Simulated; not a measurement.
Species: Ra IV. Configuration: [Xe] 4f14 5d10 6s1.75 6p5 6d0.25 (fractional occupations, a model configuration).

All-electron calculation, scalar-relativistic Kohn-Sham, PBEsol, spin-polarised, spherical densities, finite nucleus; open shells are filled with parallel spins first (spin-orbit coupling, left out, can overturn this in heavy ions); Fermi nuclear charge, rms radius 5.7211 fm. Program: a radial shooting solver on a logarithmic mesh with Libxc functionals.

Energy parts (eV):
part                       energy
total                  -679046.63
kinetic                 784102.93
electron-nucleus      -1705073.88
Hartree                 253600.57
exchange-correlation    -11676.26

Orbitals (lengths in bohr, moments of r in powers of bohr):
orbital  occ.  eigenvalue (eV)       <r^4>
1s up       1        -104112.0   2.477e-07
1s down     1        -104112.0   2.477e-07
2s up       1        -19157.46  0.00003465
2s down     1        -19157.43  0.00003465
2p up       3        -16157.43  0.00003025
2p down     3        -16157.39  0.00003025
3s up       1        -4771.702    0.001228
3s down     1        -4771.670    0.001228
3p up       3        -3928.435    0.001421
3p down     3        -3928.400    0.001421
3d up       5        -3143.655    0.001093
3d down     5        -3143.621    0.001093
4s up       1        -1189.754     0.02555
4s down     1        -1189.702     0.02555
4p up       3        -913.6617     0.03489
4p down     3        -913.6063     0.03489
4d up       5        -618.0531     0.04485
4d down     5        -617.9912     0.04484
4f up       7        -298.4744     0.05757
4f down     7        -298.4084     0.05754
5s up       1        -267.9138      0.5046
5s down     1        -267.7768      0.5042
5p up       3        -185.2898      0.8422
5p down     3        -185.1440      0.8395
5d up       5         -94.7812       1.946
5d down     5         -94.5262       1.921
6s up       1         -59.6572       12.84
6s down  0.75         -58.6949       12.75
6p up       3         -40.2339       27.75
6p down     2         -39.1571       28.10
6d up    0.25         -20.8870       113.7
7s up       0         -20.1565       269.1
6d down     0         -20.0132       120.2
5f up       0         -19.6754       34.38
7s down     0         -19.5815       274.2
5f down     0         -18.8638       34.84
7p up       0         -15.0398       586.9

The highest occupied level is 6d up at -20.887 eV. Spin moment in Bohr magnetons: 1.5. The spin density at the nucleus is 205.4 e/bohr^3 (1s -0.3, 2s 0.4, 3s 0.3, 4s 0.1, 5s 0.4, 6s 204.4). The density falls to 0.001 e/bohr^3 at r = 3.80 bohr. The electron density at the nucleus is 4.841e+06 e/bohr^3 (large components only).

Timing: the calculation behind this needed 0.41 s of wall time on one thread (processor not recorded).
